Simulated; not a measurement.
Reactions of CH8GeSSi, SMILES `CS[SiH2][GeH3]`.

Calculated with an electronic-structure code (gas phase, PBE0-D4/def2-TZVP geometries, no zero-point term in ΔE). CCSD(T)/CBS adds triple-zeta CCSD(T) − MP2 to the extrapolated MP2 energy (def2 sets, frozen cores). This one scheme is used for every species. Functionals use def2-TZVPP. For Ge outer-core shells are correlated without core-valence functions, which leaves a few kJ/mol of doubt a bond. Scalar relativity is left out up to krypton. Each species was taken in one conformer, which may not be the lowest.

| reaction | ωB97M-V (kcal/mol) | CCSD(T)/CBS(def2) (kcal/mol) |
| --- | --- | --- |
| `CS[SiH2][GeH3]` + SiH₄ → `CS[SiH2][SiH3]` + GeH₄ | 4.1 | 4.1 |
| `CS[SiH2][GeH3]` + `N=CS` → `C/N=C/S` + `S[SiH2][GeH3]` | 2.6 | 2.6 |
| `CS[SiH2][GeH3]` + `C#C` → `C#C[SiH2][GeH3]` + CH₃SH | 5.0 | 5.2 |
| `CS[SiH2][GeH3]` + `OC(O)F` → `OC(F)[O][GeH3]` + `CS[SiH3]` | -4.1 | -3.0 |
| `CS[SiH2][GeH3]` + H₂O → `O[SiH2][GeH3]` + CH₃SH | -5.6 | -4.1 |
| `CS[SiH2][GeH3]` + `[SiH3][SiH2][GeH3]` → `[GeH3][SiH2][SiH2][SiH2][GeH3]` + CH₃SH | 9.9 | 9.2 |
| `CS[SiH2][GeH3]` + `BC(=C)O` → `BC(=C)[O][GeH3]` + `CS[SiH3]` | 0.0 | 0.5 |
| `CS[SiH2][GeH3]` + `[SiH3][SiH2]S` → `[SiH3][SiH2][S][GeH3]` + `CS[SiH3]` | -8.1 | -7.8 |
| `CS[SiH2][GeH3]` + `CCO` → `CC[O][GeH3]` + `CS[SiH3]` | -1.4 | -0.8 |
| `CS[SiH2][GeH3]` + `[CH3][Ge]([NH2])([OH])[F]` → `C[O][Ge]([CH3])([NH2])[F]` + `S[SiH2][GeH3]` | 9.8 | 10.7 |

Largest T1 diagnostic: 0.014, for `N=CS`.

Wall-clock times of runs on species here (3 to 17 atoms): PBE0-D4/def2-TZVPP single point (25 runs), 0.2 to 15 s each on 2 to 4 threads, plus one NVIDIA H100 GPU for 2 of the runs; PBE0-D4/def2-TZVP vibrational analysis (17 runs), 0.8 s to 6.5 min each on 2 to 4 threads. They ran on various AMD EPYC, Arm Neoverse and Intel Xeon processors (where recorded). Some hosts and some GPUs were shared, and the program was a development build.
